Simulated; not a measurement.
Values are calculated unless marked as measured or tabulated.
All-electron atom: Ag+ in [Ar] 3d10 4s2 4p4 4d10 5p2 (not the ground configuration).

Level of theory: Dirac Kohn-Sham, LDA (Slater exchange, Perdew-Wang correlation), spin-unpolarised, spherical densities, finite nucleus; open shells are shared between the two j in proportion to 2j + 1; Fermi nuclear charge, rms radius 4.5454 fm (a radial shooting solver on a logarithmic mesh with Libxc functionals).

Energy parts (hartree):
total: -5307.09473
kinetic: 5552.19820
electron-nucleus: -12836.93678
Hartree: 2120.99787
exchange-correlation: -143.35401

Orbitals (lengths in bohr, moments of r in powers of bohr; <r^-3> diverges for s and p1/2):
orbital      occ.  eigenvalue (hartree)      <r>  <r^-3>     <r^2>
1s1/2           2             -930.1861  0.03114       -  0.001311
2s1/2           2             -137.7714   0.1347       -   0.02144
2p1/2           2             -128.1911   0.1141       -   0.01601
2p3/2           4             -121.7550   0.1192    3493   0.01733
3s1/2           2             -26.01771   0.3688       -    0.1558
3p1/2           2             -22.19771   0.3603       -    0.1510
3p3/2           4             -21.06120   0.3712   627.0    0.1601
3d3/2           4             -14.26527   0.3438   96.42    0.1409
3d5/2           6             -14.03612   0.3473   90.76    0.1436
4s1/2           2              -4.34293   0.9003       -    0.9181
4p1/2     1.33333              -3.11905   0.9594       -     1.053
4p3/2     2.66667              -2.92083   0.9888   109.4     1.119
4d3/2           4              -1.03427    1.237   11.02     1.822
4d5/2           6              -1.00873    1.252   10.26     1.866
5p1/2    0.666667              -0.37939    3.040       -     10.54
5p3/2     1.33333              -0.36279    3.136   9.142     11.20

The highest occupied level is 5p3/2 at -9.872 eV. Summed over all electrons, <r^2> = 49.50 bohr^2, which gives a Langevin (diamagnetic) susceptibility term of -39.2 x 10^-6 cm^3/mol.

The run behind this took 0.11 s of wall time on one thread (processor not recorded).
